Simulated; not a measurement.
Consider the formal exchange of groups at the Si–C bond: `F[CH]([SiH3])[SnH3]` + `[F][InH2]` → `[F][InH][SiH3]` + `F[CH2][SnH3]`.

Computed with an electronic-structure code on PBE0-D4/def2-TZVP structures; ΔE is electronic, products minus reactants. CBS: MP2 limit from def2 TZ/QZ plus the TZ coupled-cluster correction, frozen cores. Functionals use def2-TZVPP. def2 core potentials past Kr. For In, Sn outer-core shells are correlated without core-valence functions, which leaves a few kJ/mol of doubt a bond.

| level | ΔE (kJ/mol) | difference from CCSD(T)/CBS |
| --- | --- | --- |
| r2SCANh-D4 | -47.5 | -1.7 |
| BHLYP-D4 | -45.9 | -0.1 |
| CAM-B3LYP-D4 | -43.0 | 2.8 |
| ωB97M-V | -42.0 | 3.8 |
| PBE | -55.5 | -9.7 |
| revPBE | -58.5 | -12.7 |
| r2SCAN | -48.1 | -2.3 |
| r2SCANh | -48.8 | -3.0 |
| CAM-B3LYP | -46.8 | -1.0 |
| HF/def2-SVP | -53.4 | -7.6 |
| SCS-MP2/def2-TZVPP | -44.0 | 1.8 |
| CCSD/def2-TZVPP | -46.4 | -0.6 |
| HF/def2-QZVPP | -48.5 | -2.7 |
| MP2/def2-QZVPP | -44.9 | 0.9 |
| MP2/CBS(def2) | -45.5 | 0.3 |
| CCSD/CBS(def2) | -47.4 | -1.6 |
| CCSD(T)/CBS | -45.8 | 0 |

Largest T1 diagnostic among the species: 0.016.

The D4 term adds +6.9 kJ/mol with B3LYP and +3.7 kJ/mol with PBE0; it sums over pairs of atoms, weighted by their polarisabilities, and B3LYP, whose exchange is more repulsive, gets the larger term. From BLYP to BHLYP (50 % exact exchange), in def2-TZVPP and without D4, ΔE moves by +3.9 kJ/mol.

B3LYP here is the variant with VWN-RPA as its local correlation; programs differ in this.

CCSD(T)/CBS has its own doubt, a few kJ/mol and more with outer-core shells, so smaller differences from it don't rank the levels.

Wall times of runs on species here (4 to 11 atoms): PBE0-D4/def2-TZVPP single point (4 runs), 0.9 to 2.6 s each; B3LYP-D4/def2-TZVPP single point (4 runs), 1 to 4.3 s each; MP2/def2-QZVPP single point (3 runs), 11 to 17 s each; PBE0-D4/def2-TZVP vibrational analysis (4 runs), 18 s to 6.5 min each. They ran on 2 to 4 threads of Arm Neoverse V2 or Intel Xeon Platinum 8488C (where recorded). Some hosts were shared, and the program was a development build.
